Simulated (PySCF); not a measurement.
In(H)2(iPr) (C3H9In), SMILES C[CH]([InH2])C.

Geometry: B3LYP-D3(BJ)/def2-SVP. The structure was generated by enumeration; whether it is a known compound was not checked. The def2 effective core potentials stand for the cores of In; spin–orbit coupling is left out.

Two levels are set side by side: PBE/def2-TZVP (PySCF) and B3LYP/def2-TZVP (PySCF). Same geometry, gas phase. Differences are taken from unrounded values.

```json
[
 {"quantity": "orbital gap (eV)", "B3LYP": "4.67", "PBE": "3.33", "PBE minus B3LYP": "-1.34"},
 {"quantity": "highest occupied level (eV)", "B3LYP": "-6.58", "PBE": "-5.68", "PBE minus B3LYP": "0.90"},
 {"quantity": "lowest empty level (eV)", "B3LYP": "-1.91", "PBE": "-2.35", "PBE minus B3LYP": "-0.45"},
 {"quantity": "dipole moment (D)", "B3LYP": "0.85", "PBE": "0.89", "PBE minus B3LYP": "0.04"},
 {"quantity": "mean polarisability (bohr³)", "B3LYP": "79.2", "PBE": "81.6", "PBE minus B3LYP": "2.4"}
]
```

Without exact exchange PBE keeps part of each electron's self-repulsion, which lifts occupied levels and narrows the gap. Differences between two approximate levels are no errors against the true value.

Rough cost on one machine, each run with all the roots and properties that it gave: B3LYP against PBE within a factor of 2.
